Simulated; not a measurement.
def2 core potentials replace the inner electrons of Sb. The geometry has C3v symmetry (within 0.05 Å) and had no frequency check at the DFT level, so a distortion to lower symmetry isn't ruled out.

Species: Ga7Sb7H20 rod of 2 cages (charge 0, multiplicity 1).

All values below come from an electronic-structure code with PBE-D3(BJ)/def2-SVP. No frequencies were computed at this level.

Input:
```yaml
crystal:
  periodic: [false, false, false]
  atoms:
    - { symbol: Ga, position_ang: [2.2817, -0.7683, -0.7683] }
    - { symbol: Sb, position_ang: [0.7567, -2.2933, 0.7567] }
    - { symbol: Sb, position_ang: [0.7567, 0.7567, -2.2933] }
    - { symbol: Sb, position_ang: [3.8067, 0.7567, 0.7567] }
    - { symbol: Ga, position_ang: [-0.7683, -3.8183, -0.7683] }
    - { symbol: Ga, position_ang: [-0.7683, -0.7683, -3.8183] }
    - { symbol: Ga, position_ang: [-0.7683, -0.7683, 2.2817] }
    - { symbol: Ga, position_ang: [-0.7683, 2.2817, -0.7683] }
    - { symbol: Ga, position_ang: [2.2817, 2.2817, 2.2817] }
    - { symbol: Sb, position_ang: [-2.2933, -2.2933, -2.2933] }
    - { symbol: Sb, position_ang: [-2.2933, 0.7567, 0.7567] }
    - { symbol: Sb, position_ang: [0.7567, 0.7567, 3.8067] }
    - { symbol: Sb, position_ang: [0.7567, 3.8067, 0.7567] }
    - { symbol: Ga, position_ang: [-3.8183, -0.7683, -0.7683] }
    - { symbol: H, position_ang: [3.1882, -1.6747, -1.6747] }
    - { symbol: H, position_ang: [1.7613, -3.2979, 1.7613] }
    - { symbol: H, position_ang: [1.7613, 1.7613, -3.2979] }
    - { symbol: H, position_ang: [4.8113, -0.2479, 1.7613] }
    - { symbol: H, position_ang: [4.8113, 1.7613, -0.2479] }
    - { symbol: H, position_ang: [0.1382, -4.7247, -1.6747] }
    - { symbol: H, position_ang: [-1.6747, -4.7247, 0.1382] }
    - { symbol: H, position_ang: [0.1382, -1.6747, -4.7247] }
    - { symbol: H, position_ang: [-1.6747, 0.1382, -4.7247] }
    - { symbol: H, position_ang: [-1.6747, -1.6747, 3.1882] }
    - { symbol: H, position_ang: [-1.6747, 3.1882, -1.6747] }
    - { symbol: H, position_ang: [3.1882, 3.1882, 3.1882] }
    - { symbol: H, position_ang: [-3.2979, -3.2979, -3.2979] }
    - { symbol: H, position_ang: [-3.2979, 1.7613, 1.7613] }
    - { symbol: H, position_ang: [-0.2479, 1.7613, 4.8113] }
    - { symbol: H, position_ang: [1.7613, -0.2479, 4.8113] }
    - { symbol: H, position_ang: [-0.2479, 4.8113, 1.7613] }
    - { symbol: H, position_ang: [1.7613, 4.8113, -0.2479] }
    - { symbol: H, position_ang: [-4.7247, 0.1382, -1.6747] }
    - { symbol: H, position_ang: [-4.7247, -1.6747, 0.1382] }
basis:
  gaussian: { orbitals: def2-svp }
hamiltonian:
  xc: pbe
  dispersion: d3bj
relax:
  max_steps: 150
  f_tol: 0.02
scf:
  lower_state_search: "off"
```

Output:

```
Functional definition: PBE
these checks for a lower state are left out or cut short: stability, starts, cluster_reference, orbital_swaps, neighbouring_geometries, increment
5857 factors; their error is unknown
mean field evaluation 1: about -412625.0278 eV, gradient 7.9e1 eV
mean field evaluation 2: about -412444.6257 eV, gradient 1.9e2 eV
mean field evaluation 4: about -412632.3333 eV, gradient 3.0e1 eV
mean field evaluation 8: about -412635.0689 eV, gradient 1.7e0 eV
mean field evaluation 16: about -412634.9100 eV, gradient 3.4e-2 eV
mean field -412634.90999652 eV, -15164.0532483845 hartree, gradient 3.7e-6 eV, S^2 0.000000; 0 other end points of the search recorded, 0 dependent functions left out
reference -412634.91009274 eV, -15164.0532519206 hartree; 199, 199 occupied and 307, 307 virtual orbitals, 5857 factors
relax step   1: F+E_penalty+E_count = -412637.03841371 eV  Δ(F+E_penalty+E_count) = +0.000e0 eV  max|allowed force component| = 9.478e-1 eV/Å  Δτ_max = 0.0000 Å  (25 SCF iters, accepted)
these checks for a lower state are left out or cut short: stability, starts, cluster_reference, orbital_swaps, neighbouring_geometries, increment
5857 factors; their error is unknown
mean field evaluation 32: about -412636.1943 eV, gradient 1.1e-1 eV
mean field -412636.19436503 eV, -15164.1004480565 hartree, gradient 2.9e-6 eV, S^2 0.000000; 0 other end points of the search recorded, 0 dependent functions left out
reference -412636.19446322 eV, -15164.1004516651 hartree; 199, 199 occupied and 307, 307 virtual orbitals, 5857 factors
relax step   2: F+E_penalty+E_count = -412638.32432793 eV  Δ(F+E_penalty+E_count) = -1.286e0 eV  max|allowed force component| = 3.195e-1 eV/Å  Δτ_max = 0.1947 Å  (26 SCF iters, accepted)
these checks for a lower state are left out or cut short: stability, starts, cluster_reference, orbital_swaps, neighbouring_geometries, increment
5857 factors; their error is unknown
mean field -412636.35865618 eV, -15164.1064856450 hartree, gradient 2.1e-6 eV, S^2 0.000000; 0 other end points of the search recorded, 0 dependent functions left out
reference -412636.35875469 eV, -15164.1064892653 hartree; 199, 199 occupied and 307, 307 virtual orbitals, 5857 factors
relax step   3: F+E_penalty+E_count = -412638.47309697 eV  Δ(F+E_penalty+E_count) = -1.488e-1 eV  max|allowed force component| = 1.324e-1 eV/Å  Δτ_max = 0.0825 Å  (20 SCF iters, accepted)
these checks for a lower state are left out or cut short: stability, starts, cluster_reference, orbital_swaps, neighbouring_geometries, increment
5857 factors; their error is unknown
mean field -412636.38988487 eV, -15164.1076332782 hartree, gradient 8.9e-7 eV, S^2 0.000000; 0 other end points of the search recorded, 0 dependent functions left out
reference -412636.38998340 eV, -15164.1076368991 hartree; 199, 199 occupied and 307, 307 virtual orbitals, 5857 factors
relax step   4: F+E_penalty+E_count = -412638.49565850 eV  Δ(F+E_penalty+E_count) = -2.256e-2 eV  max|allowed force component| = 5.084e-2 eV/Å  Δτ_max = 0.0654 Å  (20 SCF iters, accepted)
these checks for a lower state are left out or cut short: stability, starts, cluster_reference, orbital_swaps, neighbouring_geometries, increment
5857 factors; their error is unknown
mean field -412636.38612391 eV, -15164.1074950657 hartree, gradient 9.9e-7 eV, S^2 0.000000; 0 other end points of the search recorded, 0 dependent functions left out
reference -412636.38622200 eV, -15164.1074986703 hartree; 199, 199 occupied and 307, 307 virtual orbitals, 5857 factors
relax step   5: F+E_penalty+E_count = -412638.49734812 eV  Δ(F+E_penalty+E_count) = -1.690e-3 eV  max|allowed force component| = 9.495e-2 eV/Å  Δτ_max = 0.0923 Å  (20 SCF iters, accepted)
these checks for a lower state are left out or cut short: stability, starts, cluster_reference, orbital_swaps, neighbouring_geometries, increment
5857 factors; their error is unknown
mean field evaluation 64: about -412636.3906 eV, gradient 1.3e-1 eV
mean field -412636.39068894 eV, -15164.1076628272 hartree, gradient 1.8e-6 eV, S^2 0.000000; 0 other end points of the search recorded, 0 dependent functions left out
reference -412636.39078712 eV, -15164.1076664352 hartree; 199, 199 occupied and 307, 307 virtual orbitals, 5857 factors
relax step   6: F+E_penalty+E_count = -412638.50010743 eV  Δ(F+E_penalty+E_count) = -2.759e-3 eV  max|allowed force component| = 4.641e-2 eV/Å  Δτ_max = 0.0789 Å  (20 SCF iters, accepted)
these checks for a lower state are left out or cut short: stability, starts, cluster_reference, orbital_swaps, neighbouring_geometries, increment
5857 factors; their error is unknown
mean field -412636.39789833 eV, -15164.1079277676 hartree, gradient 9.6e-7 eV, S^2 0.000000; 0 other end points of the search recorded, 0 dependent functions left out
reference -412636.39799645 eV, -15164.1079313734 hartree; 199, 199 occupied and 307, 307 virtual orbitals, 5857 factors
relax step   7: F+E_penalty+E_count = -412638.50554144 eV  Δ(F+E_penalty+E_count) = -5.434e-3 eV  max|allowed force component| = 2.345e-2 eV/Å  Δτ_max = 0.0473 Å  (20 SCF iters, accepted)
these checks for a lower state are left out or cut short: stability, starts, cluster_reference, orbital_swaps, neighbouring_geometries, increment
5857 factors; their error is unknown
mean field -412636.39825727 eV, -15164.1079409582 hartree, gradient 2.9e-6 eV, S^2 0.000000; 0 other end points of the search recorded, 0 dependent functions left out
reference -412636.39835538 eV, -15164.1079445636 hartree; 199, 199 occupied and 307, 307 virtual orbitals, 5857 factors
relax step   8: F+E_penalty+E_count = -412638.50720929 eV  Δ(F+E_penalty+E_count) = -1.668e-3 eV  max|allowed force component| = 1.152e-2 eV/Å  Δτ_max = 0.0227 Å  (21 SCF iters, accepted)
Total energy: -412638.50730740 eV, -15164.1854471210 hartree
Atom 0 at     2.268240    -0.882289    -0.882289 Å, force    -0.002411     0.005247     0.005247 eV/Å
Atom 1 at     0.659648    -2.323326     0.659967 Å, force    -0.011477    -0.000788    -0.011450 eV/Å
Atom 2 at     0.659648     0.659967    -2.323326 Å, force    -0.011477    -0.011450    -0.000788 eV/Å
Atom 3 at     3.661247     0.776364     0.776364 Å, force     0.002073    -0.002326    -0.002326 eV/Å
Atom 4 at    -0.840771    -4.075829    -0.841221 Å, force     0.011354    -0.003116     0.011523 eV/Å
Atom 5 at    -0.840771    -0.841221    -4.075829 Å, force     0.011354     0.011523    -0.003116 eV/Å
Atom 6 at    -0.882228    -0.881889     2.268579 Å, force     0.005153     0.005084    -0.002519 eV/Å
Atom 7 at    -0.882228     2.268579    -0.881889 Å, force     0.005153    -0.002519     0.005084 eV/Å
Atom 8 at     2.469512     2.469372     2.469372 Å, force    -0.003734    -0.003855    -0.003855 eV/Å
Atom 9 at    -2.208615    -2.208456    -2.208456 Å, force     0.001408     0.001353     0.001353 eV/Å
Atom 10 at    -2.323551     0.659883     0.659883 Å, force    -0.000615    -0.011116    -0.011116 eV/Å
Atom 11 at     0.776607     0.776462     3.661486 Å, force    -0.002592    -0.001838     0.001495 eV/Å
Atom 12 at     0.776607     3.661486     0.776462 Å, force    -0.002592     0.001495    -0.001838 eV/Å
Atom 13 at    -4.075986    -0.840896    -0.840896 Å, force    -0.003079     0.011335     0.011335 eV/Å
Atom 14 at     3.373362    -1.680305    -1.680305 Å, force     0.000703    -0.000243    -0.000243 eV/Å
Atom 15 at     1.734015    -3.133733     1.734269 Å, force     0.003140    -0.001063     0.003049 eV/Å
Atom 16 at     1.734015     1.734269    -3.133733 Å, force     0.003140     0.003049    -0.001063 eV/Å
Atom 17 at     4.807774    -0.079435     1.729605 Å, force     0.006968     0.001067    -0.003758 eV/Å
Atom 18 at     4.807774     1.729605    -0.079435 Å, force     0.006968    -0.003758     0.001067 eV/Å
Atom 19 at     0.225139    -4.793667    -1.760283 Å, force    -0.004589     0.001457    -0.001575 eV/Å
Atom 20 at    -1.759553    -4.794722     0.224200 Å, force    -0.001552     0.001271    -0.004655 eV/Å
Atom 21 at     0.225139    -1.760283    -4.793667 Å, force    -0.004589    -0.001575     0.001457 eV/Å
Atom 22 at    -1.759553     0.224200    -4.794722 Å, force    -0.001552    -0.004655     0.001271 eV/Å
Atom 23 at    -1.680134    -1.679905     3.373777 Å, force    -0.000304    -0.000275     0.000754 eV/Å
Atom 24 at    -1.680134     3.373777    -1.679905 Å, force    -0.000304     0.000754    -0.000275 eV/Å
Atom 25 at     3.378738     3.378640     3.378640 Å, force    -0.002411    -0.002534    -0.002534 eV/Å
Atom 26 at    -3.202501    -3.202268    -3.202268 Å, force    -0.000662    -0.000713    -0.000713 eV/Å
Atom 27 at    -3.133992     1.734208     1.734208 Å, force    -0.001133     0.003091     0.003091 eV/Å
Atom 28 at    -0.079150     1.729798     4.807956 Å, force     0.001072    -0.003840     0.007003 eV/Å
Atom 29 at     1.729608    -0.079581     4.808029 Å, force    -0.003646     0.001218     0.006838 eV/Å
Atom 30 at    -0.079150     4.807956     1.729798 Å, force     0.001072     0.007003    -0.003840 eV/Å
Atom 31 at     1.729608     4.808029    -0.079581 Å, force    -0.003646     0.006838     0.001218 eV/Å
Atom 32 at    -4.794381     0.224696    -1.759886 Å, force     0.001404    -0.004593    -0.001526 eV/Å
Atom 33 at    -4.794381    -1.759886     0.224696 Å, force     0.001404    -0.001526    -0.004593 eV/Å
Dipole moment:     1.093775     1.094108     1.094108 e Å
Checks for a lower state left out: stability, starts, cluster_reference, orbital_swaps, neighbouring_geometries, increment
```

Cost: about 8 core-minutes (a rough figure).
